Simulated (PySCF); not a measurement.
C2H5BO3. Atoms are numbered in the order given.

```xyz
11

O     -0.1167    -2.1148     0.0000
B     -0.0466    -0.7662     0.0000
O     -1.1603     0.0256     0.0000
C     -0.7379     1.3727     0.0000
C      0.8093     1.3185     0.0000
O      1.1306    -0.0583     0.0000
H      0.7587    -2.5131     0.0000
H     -1.1366     1.8873    -0.8898
H     -1.1366     1.8873     0.8898
H      1.2451     1.8012     0.8901
H      1.2451     1.8012    -0.8901
```

Coordinates come from a PBE0-D3(BJ)/def2-SVP optimisation. The geometry has at least one imaginary mode, so it is a saddle point at that level. The values are those of a single conformer.

Calculation: r2SCAN/def2-TZVP in PySCF.

ESP charges are fitted to the potential on shells at 1.4 to 2.0 van der Waals radii. Atomic charges (e):

| atom | ESP fit | meta-Löwdin | Mulliken | IAO | Löwdin |
|---|---|---|---|---|---|
| O1 | -0.71 | -0.53 | -0.43 | -0.56 | 0.20 |
| B2 | 0.86 | 0.57 | 0.43 | 0.64 | -1.08 |
| O3 | -0.38 | -0.41 | -0.33 | -0.43 | 0.35 |
| C4 | -0.11 | -0.01 | 0.01 | -0.07 | -0.26 |
| C5 | 0.16 | -0.01 | 0.01 | -0.07 | -0.26 |
| O6 | -0.54 | -0.43 | -0.35 | -0.46 | 0.33 |
| H7 | 0.43 | 0.36 | 0.33 | 0.38 | 0.22 |
| H8 | 0.10 | 0.11 | 0.08 | 0.14 | 0.12 |
| H9 | 0.10 | 0.11 | 0.08 | 0.14 | 0.12 |
| H10 | 0.05 | 0.11 | 0.08 | 0.14 | 0.12 |
| H11 | 0.05 | 0.11 | 0.08 | 0.14 | 0.12 |

Task: Give the Mayer and Wiberg (Löwdin basis) orders of the bonds. (The exact figures need the calculation; the answer reports its results.)

Result: 
```
bond    Mayer  Wiberg
------  -----  ------
O1–B2    1.31    2.00
B2–O3    1.21    1.77
O3–C4    0.96    1.38
C4–C5    0.98    1.18
B2–O6    1.18    1.75
C5–O6    0.96    1.37
O1–H7    0.87    0.94
C4–H8    0.96    0.88
C4–H9    0.96    0.88
C5–H10   0.96    0.89
C5–H11   0.96    0.89
```
